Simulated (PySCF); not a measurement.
C$_{3}$H$_{7}$O, doublet, geometry from GFN2-xTB.

PySCF was given this input:
```python
from pyscf import gto, scf, dft

mol = gto.Mole()
mol.atom = '''
    O     0.088811    1.416241   -0.023297
    C     0.009630    0.141363    0.272582
    H     0.011015    0.113569    1.397095
    C    -1.320148   -0.544042   -0.118769
    C     1.241097   -0.704773   -0.125896
    H    -1.363614   -0.612812   -1.203309
    H     1.269613   -0.778060   -1.210636
    H    -2.162933    0.052623    0.219422
    H     2.153726   -0.218269    0.207411
    H    -1.381992   -1.540742    0.308007
    H     1.180218   -1.701533    0.300877
'''
mol.basis = '6-31g*'
mol.charge = 0
mol.spin = 1
mol.verbose = 3
mol.build()

mf = dft.UKS(mol)
mf.xc = 'pbe0'
mf = mf.density_fit(auxbasis='def2-universal-jkfit')
mf.kernel()
```

Q: Give the dipole moment at the level DF-PBE0/6-31G* run with PySCF.

A: 1.95 D

Q: Estimate the total energy that DF-PBE0/6-31G* returns for this input.

A: -193.4526 Eh

Q: What Mulliken (on the basis functions themselves) charges in atom order does DF-PBE0/6-31G* give?

A: O1 -0.32, C2 0.09, H3 0.21, C4 -0.54, C5 -0.54, H6 0.19, H7 0.19, H8 0.19, H9 0.19, H10 0.17, H11 0.17

These values belong to the state on which the SCF converged, which isn't shown to be the lowest.
